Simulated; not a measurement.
The numbers below are computed, except where a source is named.
The cadmium ion Cd3+, configuration [Kr] 4d(up 4.625, down 4.375) (fractional occupations, a model configuration).

Level of theory: scalar-relativistic Kohn-Sham, PBEsol, spin-polarised, spherical densities, point nucleus (a radial shooting solver on a logarithmic mesh with Libxc functionals).

Energy parts (hartree):
| part | energy |
|---|---|
| total | -5589.68450 |
| kinetic | 5816.26390 |
| electron-nucleus | -13459.35382 |
| Hartree | 2204.02921 |
| exchange-correlation | -150.62379 |

Orbitals (lengths in bohr, moments of r in powers of bohr):
orbital   occ.  eigenvalue (hartree)      <r>
1s up        1             -975.6021  0.03041
1s down      1             -975.6021  0.03041
2s up        1             -145.9801   0.1317
2s down      1             -145.9781   0.1317
2p up        3             -131.1460   0.1149
2p down      3             -131.1445   0.1149
3s up        1             -28.27549   0.3585
3s down      1             -28.27436   0.3585
3p up        3             -23.41032   0.3573
3p down      3             -23.40906   0.3573
3d up        5             -15.79140   0.3348
3d down      5             -15.78954   0.3348
4s up        1              -5.19675   0.8758
4s down      1              -5.18941   0.8757
4p up        3              -3.75892   0.9524
4p down      3              -3.75144   0.9524
4d up    4.625              -1.68693    1.197
4d down  4.375              -1.67973    1.197

The highest occupied level is 4d down at -45.708 eV. Summed over all electrons, <r^2> = 25.86 bohr^2, which gives a Langevin (diamagnetic) susceptibility term of -20.5 x 10^-6 cm^3/mol.

The run behind this took 0.28 s of wall time on one thread (processor not recorded).
